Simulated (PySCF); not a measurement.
A computed series [M(H2O)]3+

Computed with PySCF 2.14.0, PBE0, def2-SVP on the ligands, density fitting, scalar-relativistic core potentials, no spin-orbit coupling, vacuum. Each member is relaxed from one template within its symmetry. Distances are means of the shortest metal–ligand contacts, charges and spins Mulliken's; removal energies are rigid, with the ligand's formal charge and no counterpoise, so too large; for an anion taken off a cation in vacuum most of it is the attraction of opposite charges, and multiply charged cations can part far more cheaply with an electron moved from ligand to metal. lcecp potentials hold a fixed number of 4f electrons in the core, out of states, spins and gaps.

| metal | basis on the metal | point group | M–H2O (Å) | charge on M (e) | removal of one H2O (eV) | strongest infrared band, degenerate modes summed (cm⁻¹) | unstable modes (below −25 cm⁻¹) |
| --- | --- | --- | --- | --- | --- | --- | --- |
| La | lcecp-1-SVP with ECP46 | C2v | 2.329 | 2.62 | 4.46 | 3458 | 0 |
| Pr | lcecp-1-SVP with ECP48 | C2v | 2.284 | 2.59 | 4.67 | 3436 | 0 |
| Tb | lcecp-1-SVP with ECP54 | C2v | 2.185 | 2.55 | 5.17 | 3393 | 0 |
| Er | lcecp-1-SVP with ECP57 | C2v | 2.144 | 2.54 | 5.39 | 3374 | 0 |
| Lu | lcecp-1-SVP with ECP60 | C2v | 2.111 | 2.52 | 5.59 | 3363 | 0 |
| Bi | def2-SVP with ECP60 | C2v | 2.184 | 2.51 | 6.07 | 3259 | 0 |
| Lr | Stuttgart RSC 1997 with ECP60 | C2v | 2.136 | 2.52 | 5.64 | 3369 | 0 |

(1) A further member has point group C2v, M–H2O (Å) 2.230, charge on M (e) 2.57, removal of one H2O (eV) 4.93, strongest infrared band, degenerate modes summed (cm⁻¹) 3412, unstable modes (below −25 cm⁻¹) 0. Which metal is it?

One start shape was tried for each, so a minimum needn't be the lowest isomer.

## Answers

(1) Sm, lcecp-1-SVP with ECP51. This is one of several that fit.

Run times: 32 timed runs behind this (inputs of 4 atoms) needed 0.1 to 74 s of wall time each (median 5 s), on 2 threads of various Arm Neoverse and Intel Xeon processors. The hosts were shared, so the times are rough.
